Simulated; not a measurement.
Basis sets compared for Pr(fmdH)3 (C3H9N6Pr). Charge 0, multiplicity 3. Geometry PBE-D4/def2-SVP. The program on 4 threads of Arm Neoverse V2 on a shared host; times are rough, and most runs start from earlier orbitals.

```tsv
atom	x (Å)	y (Å)	z (Å)
Pr1	-0.0009	0.0097	-0.0063
N2	-1.5986	-1.7578	-0.6589
C3	-0.6693	-2.4614	-1.3051
N4	0.5703	-1.9770	-1.3638
H5	-2.5208	-2.1982	-0.6474
H6	-0.9240	-3.4427	-1.7826
H7	1.2282	-2.5781	-1.8641
N8	-0.7247	0.4880	2.3097
C9	0.4212	0.0545	2.8328
N10	1.3763	-0.3745	2.0083
H11	-1.4108	0.7899	3.0044
H12	0.5773	0.0459	3.9425
H13	2.2208	-0.6997	2.4830
N14	-0.9514	1.9199	-1.2249
C15	0.2488	2.4113	-1.5306
N16	1.3296	1.7568	-1.1074
H17	-1.7341	2.4718	-1.5813
H18	0.3470	3.3524	-2.1301
H19	2.2151	2.1891	-1.3782
```

In the def2 sets Pr takes a core potential; there is no spin–orbit coupling. With an open 4f shell the SCF may have ended on a state above the lowest. No other spin state of charge 0 was run.

```json
{"level": "PBE-D4/def2-SVP", "functions": "249", "energy (Eh)": "-964.5220", "HOMO (eV)": "-3.34", "LUMO (eV)": "-2.76", "wall time": "43 s"}
{"level": "PBE0-D4/def2-SVP", "functions": "249", "energy (Eh)": "-964.5075", "HOMO (eV)": "-5.81", "LUMO (eV)": "-0.37", "wall time": "2 min"}
```

(1) Estimate the rows for PBE-D4/def2-TZVP, PBE0-D4/def2-TZVP (with forces).

Answers

(1) 
| level | functions | energy (Eh) | HOMO (eV) | LUMO (eV) | wall time |
| --- | --- | --- | --- | --- | --- |
| PBE-D4/def2-TZVP | 426 | -965.0304 | -3.66 | -3.06 | 1.7 min |
| PBE0-D4/def2-TZVP (with forces) | 426 | -965.0107 | -6.03 | -0.64 | 9.6 min |
